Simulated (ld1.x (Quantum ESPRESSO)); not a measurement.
**Building the PAW potential for polonium (LDA (PZ), scalar-relativistic).**

- Element: polonium (Po)
- Generator: ld1.x (Quantum ESPRESSO) 7.5
- Type: PAW
- Functional: LDA (PZ)
- Relativity: scalar-relativistic
- Frozen core: [Xe] 4f14
- Valence charge: 16
- Reference configuration: 5d10 6s2 6p4
- Partial waves: 6s (bound): rcut 1.40, rcutus 1.95 bohr; 6s channel at -0.9 Ry: rcut 1.40, rcutus 1.95 bohr; 6p (bound): rcut 1.40, rcutus 1.90 bohr; 6p channel at 3.05 Ry: rcut 1.40, rcutus 1.90 bohr; 5d (bound): rcut 1.80, rcutus 2.15 bohr; 5d channel at -2.15 Ry: rcut 1.80, rcutus 2.15 bohr
- Local potential: all-electron potential smoothed inside 1.45 bohr (lloc = -2)
- Core correction: Bessel-smoothed model core inside 1.05 bohr
- Augmentation charge: BESSEL, radius 1.40 bohr

All-electron outer shells of the reference configuration (LDA (PZ), scalar-relativistic, ld1.x):

| shell | level (eV) | outermost node (bohr) | outermost maximum (bohr) |
| --- | --- | --- | --- |
| 5s | -172.13 | 0.43 | 0.76 |
| 5p | -106.27 | 0.47 | 0.83 |
| 5d | -33.33 | 0.50 | 0.99 |
| 6s | -17.20 | 0.96 | 1.79 |
| 6p | -5.82 | 1.11 | 2.30 |

Results:

```
Cutoffs needed                            : 25 Ry and 45 Ry (the cutoffs (Ry, on a coarse ladder) from which the occupation-weighted sum of valence levels, in a spherical-Bessel basis at the reference potential, stays within 10 and 1 mRy of its value at 400 Ry)
Ghost test                                : no extra level below or beside the all-electron valence levels (s, p, d, f tested) (spherical-Bessel basis up to 400 Ry, 20 bohr box)
Configuration tests                       : test run stopped at test 3 of 9 (negative rho)
Lowest eigenvalue of the overlap operator : 0.36 (s channel)
```

Generation and tests took about 1.7 s on one core of a shared server CPU.
